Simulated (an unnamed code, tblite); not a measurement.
Species of one formula, C₁₄H₁₈Ni (triplet), each relaxed with PBE-D4/def2-SVP in the unnamed code.

The xTB rows come from tblite. LC-ωPBE has ω = 0.4 bohr⁻¹. Correlated methods freeze 19 core orbitals; core or outer-core shells of Ni are correlated, in sets that lack core-valence functions. Single mean-field runs in def2-TZVP are fitted with def2-universal-jkfit.

Other spin states weren't relaxed.

A: Ni(1,3-C5H3Me2)2 (C14H18Ni)

```xyz
33

C     2.696   -1.465   -0.538
C     1.651   -0.559   -1.117
C     1.622    0.876   -1.032
C     0.480    1.369   -1.754
C     0.097    2.806   -1.942
C    -0.206    0.224   -2.285
C     0.509   -0.956   -1.895
C     1.109   -0.064    2.912
C    -0.130   -0.053    2.066
C    -0.814   -1.201    1.536
C    -1.981   -0.766    0.818
C    -2.988   -1.644    0.137
C    -2.014    0.668    0.901
C    -0.881    1.105    1.664
Ni   -0.184    0.074   -0.115
H     2.272   -2.455   -0.270
H     3.521   -1.645   -1.261
H     3.151   -1.032    0.376
H     2.352    1.497   -0.495
H     0.588    3.246   -2.837
H    -0.997    2.919   -2.079
H     0.394    3.423   -1.069
H    -1.129    0.253   -2.879
H     0.233   -1.990   -2.138
H     1.714    0.852    2.758
H     0.859   -0.117    3.994
H     1.751   -0.938    2.681
H    -0.492   -2.244    1.654
H    -3.793   -1.958    0.837
H    -3.474   -1.121   -0.710
H    -2.519   -2.567   -0.259
H    -2.774    1.316    0.445
H    -0.621    2.146    1.898
```

B: Ni(C5H4Et)2 (C14H18Ni)

```csv
atom,x (Å),y (Å),z (Å)
C1,1.304,-1.565,0.791
C2,2.332,-2.345,0.021
C3,3.078,-3.367,0.893
C4,-0.064,-1.946,1.016
C5,-0.682,-0.958,1.850
C6,0.301,0.040,2.152
C7,1.523,-0.337,1.503
C8,-1.304,1.565,-0.790
C9,-2.283,2.394,-0.007
C10,-3.011,3.432,-0.876
C11,-1.586,0.337,-1.481
C12,-0.395,-0.093,-2.154
C13,0.632,0.870,-1.887
C14,0.071,1.891,-1.052
Ni15,-0.020,-0.020,-0.005
H16,1.840,-2.868,-0.827
H17,3.061,-1.642,-0.435
H18,2.375,-4.101,1.336
H19,3.604,-2.867,1.732
H20,3.832,-3.929,0.304
H21,-0.553,-2.837,0.602
H22,-1.725,-0.960,2.190
H23,0.144,0.936,2.765
H24,2.466,0.224,1.530
H25,-3.027,1.726,0.477
H26,-1.750,2.910,0.821
H27,-3.577,2.940,-1.694
H28,-2.291,4.131,-1.348
H29,-3.727,4.031,-0.277
H30,-2.550,-0.188,-1.478
H31,-0.286,-1.002,-2.758
H32,1.666,0.829,-2.252
H33,0.603,2.769,-0.662
```

Question: Estimate which lies lowest at each level, and how far above it the others are (kJ/mol).

Answer: 
```json
{"level": "GFN1-xTB", "A": "0.0", "B": "30.0"}
{"level": "GFN2-xTB", "A": "0.0", "B": "24.5"}
{"level": "HF/def2-TZVP", "A": "0.0", "B": "7.2"}
{"level": "PBE-D4/def2-SVP", "A": "0.0", "B": "33.7"}
{"level": "PBE-D4/def2-TZVP", "A": "0.0", "B": "30.2"}
{"level": "r2SCAN-D4/def2-TZVP", "A": "0.0", "B": "26.9"}
{"level": "PBE0-D4/def2-SVP", "A": "0.0", "B": "30.4"}
{"level": "PBE0-D4/def2-TZVP", "A": "0.0", "B": "26.1"}
{"level": "LC-ωPBE/def2-TZVP", "A": "0.0", "B": "20.8"}
{"level": "RPA@PBE/def2-TZVP", "A": "0.0", "B": "22.4"}
{"level": "MP2/def2-TZVP", "A": "0.0", "B": "26.3"}
```
Point groups (tolerance 0.1 Å): A C2, B not assigned.

Run times (inputs of 33 atoms), on AMD EPYC 7R13: PBE-D4/def2-SVP single point in the unnamed code (2 runs), 5.5 to 7 s each on one NVIDIA H100 GPU, with 2 threads; PBE0-D4/def2-TZVP single point in the unnamed code (2 runs), 6.5 to 9 s each on one NVIDIA H100 GPU, with 2 threads; PBE-D4/def2-TZVP single point in the unnamed code (2 runs), 7.5 to 8.5 s each on one NVIDIA H100 GPU, with 2 threads; LC-wPBE/def2-TZVP single point in the unnamed code (2 runs), 7.5 to 10 s each on one NVIDIA H100 GPU, with 2 threads; MP2/def2-TZVP single point in the unnamed code (2 runs), 12 to 14 s each on one NVIDIA H100 GPU, with 2 threads. The times give a sense of scale, and aren't a controlled comparison. The hosts and some GPUs were shared with other jobs. The unnamed code was a development build.
